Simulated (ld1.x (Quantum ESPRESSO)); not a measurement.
Building the TM potential for S (LDA (PZ), non-relativistic).

```
Element                 : sulfur (S)
Generator               : ld1.x (Quantum ESPRESSO) 7.5
Type                    : norm-conserving Troullier–Martins (Kleinman–Bylander form)
Functional              : LDA (PZ)
Relativity              : non-relativistic
Frozen core             : [He]
Valence charge          : 14
Reference configuration : 2s2 2p6 3s2 3p3 (charge +1)
Partial waves           : 2s (bound): rc 0.50 bohr; 2p (bound): rc 0.85 bohr; 3d channel at 0.4 Ry: rc 0.90 bohr
Local potential         : the d channel
Core correction         : Bessel-smoothed model core inside 0.30 bohr
```

Occupied shells without a wave of their own: 3p, 3s. They enter only through the test configuration that unscreens the potential, and ld1.x also counts them in the model core charge.

Results:

```
Ghost test               : no extra level below or beside the all-electron valence levels (s, p, d, f tested) (spherical-Bessel basis up to 400 Ry, 20 bohr box)
Largest excitation error : -1738 meV (all-electron minus pseudo) for 2s2 2p6 3s0 3p6, out of 7 test configurations
```

The potential misses its own reference levels by up to 0.3 eV. ld1.x takes every shell without a wave as core, so the model core holds the 3p, 3s electrons as well and exchange and correlation see them twice. This cancels in the reference configuration, but the file is broken for other ones, and its errors say nothing about a proper core correction.

Generation and tests took about 2.7 s on one core of a shared server CPU.
